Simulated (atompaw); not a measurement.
# u(r) = r·R(r): atom against pseudo-atom (americium)

Columns: radius, all-electron u(r) and pseudo u(r) of the 6d shell (level -1.20 eV) of americium in the configuration [Xe] 4f14 5d10 5f7 6s2 6p6 6d0 7s2 7p0; PBEsol, scalar-relativistic, PAW (atompaw) scheme, atompaw 4.2.0.5.

```csv
r (bohr),all-electron,pseudo
0.115,-0.0697,0.0001
0.231,0.1345,0.0008
0.346,0.0696,0.0028
0.462,-0.0993,0.0066
0.577,-0.2045,0.0127
0.692,-0.2178,0.0218
0.808,-0.1631,0.0343
0.923,-0.0734,0.0505
1.038,0.0279,0.0708
1.154,0.1277,0.0955
1.269,0.2170,0.1244
1.385,0.2944,0.1577
1.500,0.3581,0.1945
1.615,0.4094,0.2346
1.731,0.4501,0.2775
1.846,0.4809,0.3212
1.962,0.5037,0.3650
2.077,0.5197,0.4065
2.192,0.5300,0.4442
2.308,0.5360,0.4766
2.423,0.5382,0.5015
2.538,0.5375,0.5183
2.654,0.5345,0.5268
2.769,0.5298,0.5277
2.885,0.5235,0.5234
3.000,0.5163,0.5163
```

**Question.** How many radial nodes do the two functions have?

**Answer.** The all-electron 6d function has n − l − 1 = 3; the pseudo-wave has 0, since the states of the same l below it are removed with the core.

**Question.** Is the pseudo-wave norm-conserving?

**Answer.** No, it belongs to a PAW set: the norm inside the radius is not constrained, and the difference is carried by the augmentation charge.

Cost: the atompaw run behind this needed 10 s of wall time on one thread (processor not recorded).
